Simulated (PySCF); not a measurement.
# A ladder for the ionisation energy of At⁺

At⁺ [Xe] 4f14 5d10 6s2 6p4 (3P) → At²⁺ [Xe] 4f14 5d10 6s2 6p3 (4S). Scalar values calculated with PySCF 2.14 in aug-cc-pwCVTZ-DK3 (spin-free X2C; valence: [Xe] 4f14 5d10 frozen; valence and next inner shell: [Kr] 4d10 4f14 frozen). The spin-orbit shift comes from two-component X2C-1e calculations (generalised Hartree-Fock, GHF, and MP2 on its spinors, GMP2) in x2c-TZVPall-2c: GMP2 gives 17.409 eV without and 17.588 eV with screened spin-orbit coupling, a shift of 0.179 eV (GHF: 0.376 eV). Sums use unrounded values; where a UHF row is shifted, it takes the GHF shift.

```tsv
method	scalar (eV)	plus spin-orbit shift (eV)	error (eV)
UHF	16.658	17.034	-0.846
MP2 (valence)	17.311	17.490	-0.390
SCS-MP2 (valence)	17.379	17.558	-0.322
CCSD (valence)	17.437	17.616	-0.264
CCSD(T) (valence)	17.464	17.643	-0.237
r2SCANh	17.701	17.880	0.000
MN15	17.812	17.991	0.111
LDA	18.094	18.273	0.393
PBE	17.744	17.924	0.044
PBE0	17.746	17.925	0.045
r2SCAN	17.686	17.865	-0.015
MP2 (valence and next inner shell)	17.543	17.722	-0.158
SCS-MP2 (valence and next inner shell)	17.532	17.711	-0.169
```

Reference: 17.88 ± 0.02 eV (semi-empirical (NIST evaluation); NIST Atomic Spectra Database, ionization energies).

The errors of the correlated levels include the incompleteness of the basis and the frozen core, so a lower level can come closer by cancellation.

The GHF and GMP2 shifts differ by 0.197 eV: spin-orbit coupling and correlation are not additive here, and the shift is the weak step of the composite.
